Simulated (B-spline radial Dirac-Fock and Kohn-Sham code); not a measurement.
Cf⁶¹⁺: scattering cross sections and density moments

System: Cf⁶¹⁺, 1s2 2s2 2p6 3s2 3p6 3d10 4s2 4p6 4d1.

These are calculated numbers from a radial B-spline solver; the model is Dirac-Fock orbitals of the configuration average with a finite nucleus.

| Property | Result |
| --- | --- |
| Sum of ⟨r⟩ | 5.217 bohr |
| Sum of ⟨r²⟩ | 1.148 bohr² |
| Sum of ⟨1/r⟩ | 751.84 per bohr |
| Langevin diamagnetic susceptibility | -0.909 × 10⁻⁶ cm³/mol |
| Lamb shielding (α²/3)Σ⟨1/r⟩ | 13350 ppm |

Coherent scattering is the Thomson cross section weighted by f₀², without anomalous dispersion; incoherent scattering is Klein-Nishina weighted by S. The Lamb formula is the non-relativistic shielding expression. Electron correlation is left out. A dash stands where the photon energy is too low for the impulse approximation behind that column.

```tsv
hν (keV)	coherent (b)	incoherent (b)	incoherent per electron (b)
1	909.4	–	–
5	878.0	–	–
10	792.6	–	–
17.4793	627.9	–	–
30	406.5	6.112	0.165
50	227.7	8.866	0.240
200	27.18	12.15	0.328
1000	1.448	7.571	0.205
```

Incoherent scattering overtakes coherent scattering between 200 and 1000 keV.
